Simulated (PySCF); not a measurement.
**Steps of a relaxation of [Gd(C4H4)(OH)2]−**

[Gd(C4H4)(OH)2]− (singlet in the valence; each metal's 4f electrons, 7 of them, lie in its core potential, out of spins and levels; a saddle point, relaxed within its symmetry). PySCF 2.14.0, RKS r2SCAN, Gd lcecp-1-SVP with ECP53, C def2-SVP, H def2-SVP, O def2-SVP; non-relativistic Hamiltonian with scalar-relativistic core potentials where named; density fitting; no spin-orbit coupling. Origin of the start: template. Columns: position (Å) and force (eV/Å). Energies are counted from the last step; some of the 19 steps are shown. Forces carry noise of the integration grid, about 0.01 to 0.03 eV/Å.

Run from Python with OMP_NUM_THREADS=4. Where DIIS fails, smearing, a level shift and second-order steps follow.
It took 6.3 min on 4 threads of AMD EPYC (Zen 3), with other jobs on the host, from the converged density of the start.

```xyz
13
step 0  E = 0.221 eV
Gd    0.0000    0.0000   -0.3023     0.00    0.00   -0.69
C     0.8920    0.5150    2.0768     0.32   -0.11   -0.14
C    -0.5150    0.8920    2.0768    -0.26   -0.08   -0.26
C    -0.8920   -0.5150    2.0768    -0.32    0.11   -0.14
C     0.5150   -0.8920    2.0768     0.26    0.08   -0.26
H     1.8360    1.0600    2.1268     0.11    0.05    0.13
H    -1.0600    1.8360    2.1268    -0.09    0.12    0.17
H    -1.8360   -1.0600    2.1268    -0.11   -0.05    0.13
H     1.0600   -1.8360    2.1268     0.09   -0.12    0.17
O     1.6225    0.0000   -1.7520     0.27   -0.35    0.27
H     2.4102   -0.3031   -2.2211    -0.21    0.23    0.18
O    -1.6225    0.0000   -1.7520    -0.27    0.35    0.27
H    -2.4102    0.3031   -2.2211     0.21   -0.23    0.18
```

```xyz
13
step 6  E = 0.012 eV
Gd    0.0000    0.0000   -0.4273     0.00    0.00    0.01
C     0.8877    0.5292    1.9474    -0.01   -0.03    0.01
C    -0.5358    0.8829    1.9410     0.02   -0.10    0.00
C    -0.8877   -0.5292    1.9474     0.01    0.03    0.01
C     0.5358   -0.8829    1.9410    -0.02    0.10    0.00
H     1.8179    1.0836    2.0941     0.05    0.03   -0.03
H    -1.0957    1.8039    2.1181    -0.05    0.08   -0.04
H    -1.8179   -1.0836    2.0941    -0.05   -0.03   -0.03
H     1.0957   -1.8039    2.1181     0.05   -0.08   -0.04
O     1.7648   -0.1940   -1.6525    -0.07   -0.01    0.03
H     2.6706   -0.2851   -1.9514     0.05   -0.01    0.02
O    -1.7648    0.1940   -1.6525     0.07    0.01    0.03
H    -2.6706    0.2851   -1.9514    -0.05    0.01    0.02
```

```xyz
13
step 12  E = 0.001 eV
Gd    0.0000    0.0000   -0.4272     0.00    0.00   -0.09
C     0.8660    0.5645    1.9244     0.00    0.00    0.02
C    -0.5720    0.8599    1.9218    -0.01    0.00    0.02
C    -0.8660   -0.5645    1.9244     0.00    0.00    0.02
C     0.5720   -0.8599    1.9218     0.01    0.00    0.02
H     1.7782    1.1575    2.0421     0.00    0.00    0.00
H    -1.1756    1.7645    2.0465     0.00    0.01    0.00
H    -1.7782   -1.1575    2.0421     0.00    0.00    0.00
H     1.1756   -1.7645    2.0465     0.00   -0.01    0.00
O     1.7796   -0.2763   -1.6180     0.03    0.01   -0.02
H     2.7089   -0.4041   -1.8201    -0.01   -0.01    0.01
O    -1.7796    0.2763   -1.6180    -0.03   -0.01   -0.02
H    -2.7089    0.4041   -1.8201     0.01    0.01    0.01
```

Where does the relaxation end?

It converges at step 18 in C2, nearly C2v:
```xyz
13
step 18  E = 0
Gd    0.0000    0.0000   -0.4382
C     0.8563    0.5787    1.9200
C    -0.5865    0.8505    1.9189
C    -0.8563   -0.5787    1.9200
C     0.5865   -0.8505    1.9189
H     1.7578    1.1871    2.0435
H    -1.2042    1.7453    2.0464
H    -1.7578   -1.1871    2.0435
H     1.2042   -1.7453    2.0464
O     1.7792   -0.2973   -1.6267
H     2.7092   -0.4585   -1.8000
O    -1.7792    0.2973   -1.6267
H    -2.7092    0.4585   -1.8000
```

How did the contacts change?


| contact | start (Å) | end (Å) |
| --- | --- | --- |
| Gd1–C2 (C4H4) | 2.592 | 2.575 |
| Gd1–O10 (OH) | 2.176 | 2.160 |
| Gd1–O12 (OH) | 2.176 | 2.160 |
| Gd1–C3 (C4H4) | 2.592 | 2.574 |


An lcecp potential fixes the number of 4f electrons, so in runs with it no electron can move into or out of that shell.
